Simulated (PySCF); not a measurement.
Cl$_{4}$Ge, singlet, geometry from GFN2-xTB.

Here is a job for PySCF.
```python
from pyscf import gto, scf, dft, solvent

mol = gto.M(
    atom='''
Cl   -0.92984300   -1.51698526   -1.16631341
Ge    0.00000000    0.00000000    0.00000000
Cl    2.08165088   -0.40743266    0.16391300
Cl   -0.28124887    1.88846878   -0.93846895
Cl   -0.87055902    0.03594914    1.94086937
''',
    basis='6-31g',
    verbose=4,
)

mf = dft.RKS(mol)
mf.xc = 'b3lyp'
mf = mf.ddCOSMO()
mf.with_solvent.eps = 35.688
mf.kernel()
mf.analyze()
```

Task: Give the number of basis functions at the level B3LYP/6-31G, ddCOSMO(acetonitrile) run with PySCF.

Result: 79

Task: Estimate the HOMO energy that B3LYP/6-31G, ddCOSMO(acetonitrile) returns for this input.

Result: -9.42 eV

Task: What is the computed dipole moment (B3LYP/6-31G, ddCOSMO(acetonitrile))?

Result: 0.01 D, in effect zero: a tetrahedral molecule has no dipole by symmetry, and the remainder is numerical noise and slight unevenness of the geometry.

Task: Predict the nuclear repulsion energy from B3LYP/6-31G, ddCOSMO(acetonitrile).

Result: 805.3681 Eh

Task: Predict the HOMO-LUMO gap from B3LYP/6-31G, ddCOSMO(acetonitrile).

Result: 6.23 eV
